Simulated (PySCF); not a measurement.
PySCF was given this input:
```python
from pyscf import gto, scf, dft

mol = gto.Mole()
mol.atom = '''
    C    -2.478723   -0.306987   -0.189352
    C    -1.156976   -0.960818   -0.395603
    I     0.610703    0.210441    0.097311
    H    -2.645574   -0.001020    0.849198
    H    -3.264268   -1.007805   -0.476162
    H    -2.597038    0.610028   -0.776827
    H    -1.047558   -1.881764    0.197300
    H    -0.998647   -1.265998   -1.441283
'''
mol.basis = 'sto-3g'
mol.charge = 1
mol.spin = 1
mol.verbose = 4
mol.build()

mf = dft.UKS(mol)
mf.xc = 'pbe0'
mf.disp = 'd4'
mf.kernel()
```

Give the Mulliken (on the basis functions themselves) charges in atom order at the level PBE0-D4/STO-3G (PySCF).

C1 -0.25, C2 -0.19, I3 0.72, H4 0.12, H5 0.15, H6 0.12, H7 0.16, H8 0.16

Estimate the nuclear repulsion energy that PBE0-D4/STO-3G returns for this input.

212.4100 Eh

Estimate the number of basis functions that PBE0-D4/STO-3G returns for this input.

42

Give the HOMO energy at the level PBE0-D4/STO-3G.

-13.09 eV

What is the computed total energy (PBE0-D4/STO-3G)?

-6930.4657 Eh

These values belong to the state on which the SCF converged, which isn't shown to be the lowest.
